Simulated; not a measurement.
All-electron atom: Fl I in [Rn] 5f14 6d10 7s2 7p2 (a chosen configuration; the ground configuration is not known).

Calculated with a radial shooting solver on a logarithmic mesh with Libxc functionals: Dirac Kohn-Sham, SOGGA, spin-unpolarised, spherical densities, point nucleus; open shells are shared between the two j in proportion to 2j + 1.

Energy parts (hartree):
| part | energy |
|---|---|
| total | -49948.8349 |
| kinetic | 75228.5939 |
| electron-nucleus | -142086.8272 |
| Hartree | 17630.6529 |
| exchange-correlation | -721.2544 |

Orbitals (lengths in bohr, moments of r in powers of bohr; r(max) is where P^2 peaks):
orbital      occ.  eigenvalue (hartree)    r(max)       <r^4>       <r>   <1/r>
1s1/2           2             -7456.839  0.004912   5.376e-08  0.009363   203.4
2s1/2           2             -1529.729   0.03309   6.365e-06   0.03849   54.75
2p1/2           2             -1481.180   0.02136   3.334e-06   0.02983   54.21
2p3/2           4             -1036.478   0.03386  0.00001082   0.04370   29.37
3s1/2           2             -411.1717   0.09593   0.0002325    0.1027   18.85
3p1/2           2             -389.9921   0.08738   0.0001890   0.09508   18.62
3p3/2           4             -282.0146    0.1115   0.0004408    0.1198   12.00
3d3/2           4             -253.1310   0.08414   0.0002639    0.1020   11.90
3d5/2           6             -235.2959   0.08992   0.0003250    0.1086   10.98
4s1/2           2             -118.4839    0.2130    0.004374    0.2207   7.926
4p1/2           2             -108.5699    0.2079    0.004242    0.2167   7.761
4p3/2           4             -77.61968    0.2519    0.008757    0.2617   5.519
4d3/2           4             -63.52004    0.2379    0.008232    0.2528   5.353
4d5/2           6             -58.67376    0.2489    0.009746    0.2645   5.024
4f5/2           6             -40.19008    0.2028    0.007855    0.2435   4.814
4f7/2           8             -38.75596    0.2075    0.008494    0.2489   4.692
5s1/2           2             -31.33640    0.4236     0.06259    0.4355   3.642
5p1/2           2             -26.97154    0.4281     0.06866    0.4430   3.508
5p3/2           4             -17.98739    0.5102      0.1401    0.5304   2.642
5d3/2           4             -12.01650    0.5257      0.1822    0.5586   2.442
5d5/2           6             -10.77456    0.5482      0.2175    0.5840   2.305
6s1/2           2              -5.98581    0.8332       1.041    0.8808   1.626
6p1/2           2              -4.40016    0.8744       1.381    0.9386   1.503
5f5/2           6              -3.69310    0.5844      0.4364    0.6672   1.948
5f7/2           8              -3.42257    0.5965      0.4812    0.6830   1.897
6p3/2           4              -2.44845     1.067       3.373     1.168   1.132
6d3/2           4              -0.71118     1.258       10.67     1.489  0.8755
7s1/2           2              -0.56997     1.879       41.96     2.157  0.6030
6d5/2           6              -0.55275     1.334       14.87     1.603  0.8086
7p1/2    0.666667              -0.24200     2.202       117.2     2.690  0.4790
7p3/2     1.33333              -0.08818     3.090       646.0     3.999  0.3162

The highest occupied level is 7p3/2 at -2.400 eV. Summed over all electrons, <r^2> = 94.69 bohr^2, which gives a Langevin (diamagnetic) susceptibility term of -75 x 10^-6 cm^3/mol. The density falls to 0.001 e/bohr^3 at r = 4.78 bohr.

The run behind this took 0.26 s on one thread of Intel Xeon Platinum 8375C. The host was shared, so the time is rough.
